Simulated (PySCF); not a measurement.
**Ions at one geometry of Pb(OCH3)2**

PySCF 2.14.0, RKS PBE0, Pb def2-SVP with ECP60, O def2-SVP, C def2-SVP, H def2-SVP; non-relativistic Hamiltonian with scalar-relativistic core potentials where named; density fitting; no spin-orbit coupling; singlets restricted, open shells unrestricted. The geometry is relaxed for charge 0, singlet, vacuum:

```xyz
11

Pb    0.0000    0.0000   -0.4578
O     1.6503    0.0737    0.8506
C     1.8177    0.0459    2.2265
H     2.8469   -0.2766    2.4762
H     1.6778    1.0434    2.6900
H     1.1295   -0.6477    2.7486
O    -1.6503   -0.0737    0.8506
C    -1.8177   -0.0459    2.2265
H    -2.8469    0.2766    2.4762
H    -1.6778   -1.0433    2.6900
H    -1.1295    0.6477    2.7486
```

Energies count from the relaxed state; an electron taken off or put on is at rest in vacuum. Charges and spins are Mulliken's.

```tsv
state	energy (eV)	spin squared	charge on Pb1 (e)	spin on Pb1 (e)	dipole about the centre of mass (D)
charge 0, singlet, vacuum	0.00	0.00	0.84	0.00	1.16
charge -1, doublet, vacuum	-0.21	0.75	0.11	0.91	1.66
```

What does the state charge +1, doublet, vacuum give?

energy (eV) 8.66, spin squared 0.80, charge on Pb1 (e) 1.10, spin on Pb1 (e) -0.16, dipole about the centre of mass (D) 4.14.

With an electron taken off (doublet) the charges change, summed by element, by Pb +0.26 e, O +0.35 e, C -0.13 e, H +0.52 e. The vertical ionisation energy is 8.66 eV, against −ε(HOMO) = 6.84 eV of the relaxed state. The level lies 1.8 eV too high, as is usual for semilocal functionals and global hybrids, which keep a self-interaction error.

With an electron put on (doublet) the charges change, summed by element, by Pb -0.73 e, O -0.05 e, C +0.11 e, H -0.33 e. The vertical electron affinity is 0.21 eV, against −ε(LUMO) = 1.99 eV of the relaxed state. The basis has no diffuse functions, which an added electron needs. The added electron's level lies above zero.

Open shells may have lower solutions than those found.

No frequency check is given that shows the relaxed geometry to be a minimum.

Cost: 4 timed runs behind this (inputs of 11 atoms) needed 6.3 s to 1.7 min of wall time each, on 2 threads of Arm Neoverse V1. The hosts were shared with other jobs.
